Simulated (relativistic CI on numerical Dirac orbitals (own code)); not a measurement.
Sensitivity of the levels of Rf49+ to α and to the nuclear radius

These numbers are calculated, not measured: Dirac-Coulomb-Breit CI, orbitals from a KLI potential per configuration, derivatives by finite differences, unscaled Slater integrals, QED left out (own radial code, finite nucleus).

Configuration list (outside the closed core [Ar] 3d10 4p6 4d10): 4s²4f⁹, 4s4f¹⁰, 4f¹¹, 4f¹⁰5s, 4f⁹5s². Levels of other configurations are missing.

With x = (α/α₀)² − 1 an excitation energy changes as ω = ω₀ + qx; K = 2q/ω₀ is the relative enhancement. Terms are leading LS components, so labels can repeat. The field-shift factor is F = δν/δ⟨r²⟩ for the transition from the lowest level.

Lowest level 4s²4f⁹ ⁴I°15/2.

```csv
Level,ω₀ (cm⁻¹),q (cm⁻¹),K,F (GHz/fm²)
4s²4f⁹ ⁴F°9/2,40141,1872,0.0933,1.84
4s²4f⁹ ⁴G°11/2,54555,8269,0.303,3.73
4s²4f⁹ ²P°3/2,72176,1586,0.0439,3.07
4s²4f⁹ ²D°5/2,122442,14140,0.231,7.63
4s²4f⁹ ²F°7/2,141274,34860,0.493,12.1
4s²4f⁹ ⁶H°13/2,185832,200200,2.15,44.5
4s²4f⁹ ⁶H°15/2,197145,184500,1.87,42.3
4s²4f⁹ ⁶F°11/2,213535,203600,1.91,46.2
4s²4f⁹ ⁴F°7/2,220647,199500,1.81,45.7
4s²4f⁹ ⁶F°9/2,223636,203800,1.82,46.6
4s²4f⁹ ⁴K°17/2,230521,183300,1.59,43.9
4s²4f⁹ ⁴M°21/2,235458,180600,1.53,44.1
4s²4f⁹ ⁴L°19/2,238706,181700,1.52,44.3
```

At this charge energies of transitions that change n are usually good to better than 1 %, and those within a shell (Δn = 0) to a few per cent.
